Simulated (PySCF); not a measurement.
From one molecule to another.

First species: Ga(OCMe2)Cl3, C3H6Cl3GaO.
Structure used (PBE0-D3(BJ)/def2-SVP), in Å, numbered top down from 1:
```xyz
14
C3H6Cl3GaO angstrom
Ga    -0.5549   -0.9526   -2.1472
O     -0.4325   -0.8961   -0.1358
C      0.0220   -0.0337    0.6219
C     -0.0875   -0.2498    2.0886
C      0.6598    1.2040    0.1051
H      0.9132   -0.1912    2.5457
H     -0.6785    0.5719    2.5260
H     -0.5580   -1.2149    2.3087
H     -0.0751    1.7300   -0.5284
H      1.4817    0.9168   -0.5722
H      1.0238    1.8606    0.9032
Cl     1.5409   -0.8704   -2.6888
Cl    -1.6678    0.8701   -2.5120
Cl    -1.6065   -2.7886   -2.4717
```

Second species: Cu(PH3)Cl (singlet state).
SMILES: `[PH3]->[Cu][Cl]`

Levels: CAM-B3LYP/def2-SVPD for HOMO energy, LUMO energy, HOMO–LUMO gap and static isotropic polarisability; TDDFT CAM-B3LYP/def2-SVPD for lowest singlet excitation; TDA CAM-B3LYP/def2-SVPD for lowest triplet excitation (Tamm–Dancoff). Geometries: PBE0-D3(BJ)/def2-SVP. Each species is one conformer at its optimised geometry, gas phase, non-relativistic unless stated; the electronic structure was computed with PySCF and density fitting.

```json
{"property": "HOMO energy", "column X": "-9.93 eV", "column Y": "-8.49 eV"}
{"property": "LUMO energy", "column X": "-1.37 eV", "column Y": "-0.05 eV"}
{"property": "HOMO–LUMO gap", "column X": "8.56 eV", "column Y": "8.44 eV"}
{"property": "lowest singlet excitation", "column X": "5.06 eV", "column Y": "5.29 eV"}
{"property": "lowest triplet excitation (Tamm–Dancoff)", "column X": "4.60 eV", "column Y": "5.05 eV"}
{"property": "static isotropic polarisability", "column X": "107.2 au", "column Y": "64.0 au"}
```

(1) Which column belongs to which species?

(2) How does each property change from the first species to the second?

## Answers

(1) Column X is the first species and column Y the second. The first has 14 atoms and 114 electrons, the second 6 and 64.

(2) HOMO energy +1.44 eV; LUMO energy +1.32 eV; HOMO–LUMO gap -0.12 eV; lowest singlet excitation +0.23 eV; lowest triplet excitation (Tamm–Dancoff) +0.45 eV; static isotropic polarisability -43.2 au.

On the first: The principal polarisabilities are 99.8, 103.6 and 118.1 au; their mean is the isotropic value. The 15 singlets span 5.06 to 7.96 eV, and their oscillator strengths add up to 0.48. The calculation is non-relativistic and has no spin–orbit coupling, an omission that weighs most on gallium.

On the second: No computed singlet falls in the visible range (750 to 380 nm, 1.65 to 3.26 eV); S1 lies 2.03 eV above its blue end. The 15 singlets span 5.29 to 6.50 eV, and their oscillator strengths add up to 0.37.

Run times: of two timed runs behind this (TDDFT CAM-B3LYP/def2-SVPD; inputs of 6 to 14 atoms), the shorter needed 11 s of wall time and the longer 2.2 min, on one thread of Arm Neoverse V1 (where recorded). Some hosts were shared, so the times are rough.
